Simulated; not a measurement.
Calculated with an electronic-structure code (gas phase, PBE0-D4/def2-TZVP geometries, no zero-point term in ΔE). CBS: MP2 limit from def2 TZ/QZ plus the TZ coupled-cluster correction, frozen cores. This one scheme is used for every species. Functionals use def2-TZVPP. HSE06 is defined as in plane-wave codes. Each species was taken in one conformer, which may not be the lowest.

Consider the ligand exchange at a B–N bond: `BN[SiH2][SiH3]` + `C[SiH2]N` → `BN[SiH2]C` + `N[SiH2][SiH3]`.

Q: Is it downhill or uphill in electronic energy at CCSD(T)/CBS, and by how much? (Best estimate.)

A: The calculation gave: Nearly level: ΔE = -0.5 kcal/mol.

Q: What do these levels give: LDA (SPW92), BLYP-D4, PBE0-D4, PBE, r2SCANh, HSE06, RPA@PBE/def2-TZVPP, HF/def2-SVP, CCSD(T)/def2-SVP, CCSD(T)/def2-TZVPP, HF/CBS(def2), MP2/CBS(def2)? (An estimate is asked.)

A: The calculation gave: LDA (SPW92) -0.6, BLYP-D4 -0.5, PBE0-D4 -0.6, PBE -0.5, r2SCANh -0.6, HSE06 -0.6, RPA@PBE/def2-TZVPP -0.6, HF/def2-SVP -0.8, CCSD(T)/def2-SVP -0.8, CCSD(T)/def2-TZVPP -0.5, HF/CBS(def2) -0.5, MP2/CBS(def2) -0.5 kcal/mol.

Largest T1 diagnostic among the species: 0.013.

Leaving LDA and LC-ωPBE aside and taking each functional with its dispersion term where it has one, the values, not all of them listed here, spread over 0.3 kcal/mol, from B97M-V to BLYP-D4.

Wall-clock times of runs on species here (10 to 12 atoms): BLYP-D4/def2-TZVPP single point (4 runs), 2 to 4.3 s each; PBE0-D4/def2-TZVP vibrational analysis (3 runs), 96 s to 3.8 min each. They ran on 2 to 4 threads of Arm Neoverse V2 (where recorded). Some hosts were shared, so the times are rough. The program was a development build.
